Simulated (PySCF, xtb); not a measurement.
C4H6F2, SMILES C/C=C/C(F)F.

GFN2-xTB in xtb at its own geometry gives an orbital gap of 5.25 eV and a dipole moment of 3.34 D.

Coordinates come from a B3LYP-D3(BJ)/def2-SVP optimisation. The values are those of a single conformer.

Problem. What does PySCF with PBE0/def2-TZVP give? (Estimate from the structure and the level; the computed values follow.)

Solution. gap 7.58 eV (levels -7.80 and -0.22 eV), dipole 2.47 D.
